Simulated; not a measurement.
The same redistribution along the group B, Ga, In.

Calculated with an electronic-structure code (gas phase, PBE0-D4/def2-TZVP geometries, no zero-point term in ΔE). CBS: MP2 limit from def2 TZ/QZ plus the TZ coupled-cluster correction, frozen cores. Functionals use def2-TZVPP. def2 core potentials past Kr. For Ga, In outer-core shells are correlated without core-valence functions, which leaves a few kJ/mol of doubt a bond. Scalar relativity is left out up to krypton. Each species was taken in one conformer, which may not be the lowest.

| reaction | CCSD(T)/CBS(def2) (kJ/mol) |
| --- | --- |
| `CB(C)[SiH3]` + `N[Si](N)(N)O` → `CB(C)N` + `N[Si](N)(O)[SiH3]` | -73 |
| `[CH3][Ga]([CH3])[SiH3]` + `N[Si](N)(N)O` → `[CH3][Ga]([CH3])[NH2]` + `N[Si](N)(O)[SiH3]` | ? |
| `[CH3][In]([CH3])[SiH3]` + `N[Si](N)(N)O` → `[CH3][In]([CH3])[NH2]` + `N[Si](N)(O)[SiH3]` | 84 |

**Question.** Fill in the missing values. (Best estimate.)

**Answer.** The program gave: `[CH3][Ga]([CH3])[SiH3]` + `N[Si](N)(N)O` → `[CH3][Ga]([CH3])[NH2]` + `N[Si](N)(O)[SiH3]`: +39.0 kJ/mol.

Largest T1 diagnostic: 0.013, for `[CH3][In]([CH3])[NH2]`.

Wall times of runs on species here: PBE0-D4/def2-TZVP vibrational analysis (7 runs), 1.7 to 3.9 min each. They ran on 2 to 4 threads of various AMD EPYC and Arm Neoverse processors (where recorded). Some shared hosts; development build.
